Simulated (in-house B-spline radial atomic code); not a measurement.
Radial electron density of Ra+, [Rn] 7s1. Computed with a B-spline radial code for spherical atoms: scalar-relativistic (X2C) PBE0, spin-polarised, spherical fractional occupations, Fermi nucleus of rms radius 5.7211 fm.

One-electron X2C: radii and densities carry no picture-change correction, so inner-shell <1/r> comes out high (for 1s by about 2 % at Z = 33, 5 % at 54, 10 % at 75, 30 % at 118) and <r> low.

Columns: r (bohr), 4πr²n(r) (electrons per bohr), bar.

```
0.000227    4.865 #
0.000288    6.622 ##
0.000365     8.93 ##
0.000462    11.94 ###
0.000585    15.88 ####
0.000741    20.99 #####
0.000938    27.51 #######
 0.00119     35.8 #########
  0.0015    45.75 ############
 0.00191    58.23 ###############
 0.00241    72.15 ###################
 0.00306    87.86 #######################
 0.00387    103.6 ###########################
  0.0049      118 ###############################
 0.00621    128.6 #################################
 0.00787    132.9 ###################################
 0.00996    129.8 ##################################
  0.0126    120.9 ###############################
   0.016    111.7 #############################
  0.0202      111 #############################
  0.0256    125.1 #################################
  0.0325    150.5 #######################################
  0.0411    169.2 ############################################
  0.0521    164.6 ###########################################
   0.066    142.3 #####################################
  0.0836      134 ###################################
   0.106    152.9 ########################################
   0.134    160.4 ##########################################
    0.17    126.5 #################################
   0.215    96.29 #########################
   0.272      107 ############################
   0.345    110.3 #############################
   0.437     74.7 ###################
   0.553     42.9 ###########
   0.701    34.12 #########
   0.887    26.91 #######
    1.12    16.18 ####
    1.42    9.631 ###
     1.8    6.658 ##
    2.28    3.912 #
    2.89     1.69 
    3.66    0.675 
    4.64   0.3164 
    5.88   0.1257 
    7.44  0.03024 
    9.43 0.003442 
    11.9 0.0001635 
    15.1 2.319e-06
```

On this grid the curve has 4 maxima, near 0.00787, 0.0411, 0.134, 0.345 bohr.

The 7s up radial function P(r) = rR(r), positive near the nucleus:

```
r (bohr)          P
0.000227    0.01084
0.000365    0.01466
0.000585     0.0195
0.000938    0.02554
  0.0015    0.03265
 0.00241    0.04026
 0.00387    0.04639
 0.00621    0.04691
 0.00996    0.03512
   0.016   0.004195
  0.0256   -0.04041
  0.0411   -0.06273
   0.066  -0.006118
   0.106    0.08421
    0.17   0.009677
   0.272    -0.1225
   0.437    0.07631
   0.701       0.13
    1.12    -0.2338
     1.8    -0.1194
    2.89     0.4322
    4.64     0.5181
    7.44     0.1736
    11.9    0.01279
```

The run behind this took 0.64 s of wall time on one thread (processor not recorded).
